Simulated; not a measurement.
CH$_{7}$AlSi$_{2}$, SMILES `[AlH2][SiH]1C[SiH2]1`. The species carries charge 0 and has multiplicity 1.

Cartesian coordinates in Å:
```
Al -1.5086 1.3383 0.1688
Si 0.4486 0.7645 -1.0962
C 0.8929 -1.0720 -0.8860
Si 0.2548 -0.6705 0.8306
H -1.4423 2.7698 0.8462
H -2.8486 0.5161 -0.0396
H 1.6555 1.4611 -0.5346
H 1.9488 -1.3120 -0.9764
H 0.2649 -1.7684 -1.4365
H -0.9347 -1.4658 1.2229
H 1.2688 -0.5610 1.9010
```

Question: What are the harmonic wavenumbers in cm⁻¹ at PBE0-D4/def2-TZVP (finite differences of forces, unscaled)? (Estimate.)

Answer: Computed: 121, 182, 308, 355, 375, 394, 447, 481, 506, 542, 570, 635, 652, 730, 762, 839, 882, 916, 950, 1383, 1916, 1930, 2141, 2232, 2268, 3126, 3206.

Question: Is this a minimum?

Answer: Yes, all 27 modes are real.

Question: Give the ideal-gas thermochemistry at 298.15 K and 1 bar (rigid rotor, harmonic oscillator; point group C1, symmetry number 1).

Answer: Zero-point energy 172.6 kJ/mol; H(298) − E = 194.3 kJ/mol; entropy 342.0 J/(mol·K), of which translation 166.6, rotation 112.5, vibration 62.9; G(298) − E = 92.3 kJ/mol.

Question: And at 400, 500, 600, 800 and 1000 K?

Answer: 
```tsv
T (K)	H − E (kJ/mol)	S (J/mol/K)	G − E (kJ/mol)
400	208.2	382.1	55.4
500	223.9	417.0	15.4
600	241.1	448.4	-27.9
800	278.9	502.5	-123.2
1000	320.0	548.3	-228.4
```

Question: Rotational constants (cm⁻¹)?

Answer: 0.1595, 0.09299, 0.06654.

Wall times of runs on this molecule (11 atoms): PBE0-D4/def2-TZVP relaxation, 55 s; PBE0-D4/def2-TZVP vibrational analysis, 6.6 min. They ran on 2 threads of Intel Xeon Platinum 8259CL. The hosts were shared, and the program was a development build.
